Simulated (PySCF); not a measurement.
Checking a proposed structure

A compound C₆H₉P gives the data below (simulated from a calculation) and was assigned the structure `C#CP(C)C(=C)C`.

13C{1H} NMR (computed): δ 155.5 (CH), 132.6 (CH2), 108.2 (C), 86.8 (C), 22.4 (CH3), 6.2 (CH3).

1H NMR (400 MHz, computed): δ 7.14 (m, 1H), 6.07 (m, 1H), 5.58 (m, 1H), 2.13 (s, 3H), 1.37 (m, 3H).

[PySCF 2.14: PBE0/pcSseg-1 with gauge-including orbitals; geometry from GFN2-xTB; no solvent model; rapidly exchanging positions averaged; relativity neglected; one conformer]

Scale: 1H (σref 31.72), 13C (σref 186.93) vs TMS (reference shieldings calculated alike).

Task: Compare with the shifts computed for the proposed structure, pairing carbons in order of shift.

Result: Structure with atom numbers: `[CH:1]#[C:2][P:3]([CH3:4])[C:5](=[CH2:6])[CH3:7]` (H(Xn): hydrogen on atom n).

```json
{"atom": "C5", "computed for proposal": "154.3", "given list": "155.5", "difference": "-1.2"}
{"atom": "C6", "computed for proposal": "126.5", "given list": "132.6", "difference": "-6.1"}
{"atom": "C1", "computed for proposal": "105.2", "given list": "108.2", "difference": "-3.0"}
{"atom": "C2", "computed for proposal": "89.5", "given list": "86.8", "difference": "+2.7"}
{"atom": "C7", "computed for proposal": "24.6", "given list": "22.4", "difference": "+2.2"}
{"atom": "C4", "computed for proposal": "19.0", "given list": "6.2", "difference": "+12.8"}
```

The rms difference is 6.1 ppm and the largest +12.8 ppm at C4 (methyl carbon bonded to P). The carbon types in order of shift don't match either: C, CH2, CH, C, CH3, CH3 for the proposal against CH, CH2, C, C, CH3, CH3 in the data. The proposal doesn't fit.

Task: Which isomer fits?

Result: SMILES C=CP(C)C#CC.

- δC 155.5: alkene CH; the olefinic region.
- δC 132.6: terminal =CH2 carbon; the olefinic region.
- δC 108.2, 86.8: alkyne carbon.
- δH 7.14: hydrogen on an alkene CH; a vinylic proton, deshielded by the sp2 carbon and the C=C anisotropy.

Other isomers checked: C=C[C@@H]1P[C@H]1C=C (rms 20.8 ppm).

The shifts were computed for this structure.

Splittings by 31P in the carbon and heteronuclear signals aren't shown, as no couplings were computed. Shifts are as computed. Against solution values, carbons near 30 ppm lie about +3 ppm off and those near 130 ppm about +5 ppm. Of 1211 compounds with measured shifts, 218 miss one by over three times the rms of a fit or turn the order of signals round; such compounds aren't used in these exercises. No couplings were computed; multiplicities are counted from neighbouring protons, with m where these are inequivalent, close in shift, in a saturated or five-membered ring or joined by F or P, and br s for small geminal =CH2 splittings.

Timing: 3 timed runs behind this (PBE0/pcSseg-1 NMR shielding; inputs of 16 atoms) took 15 to 64 s of wall time each, on one thread of AMD EPYC 9R14 or Arm Neoverse V1 (where recorded). Some hosts were shared with other jobs.
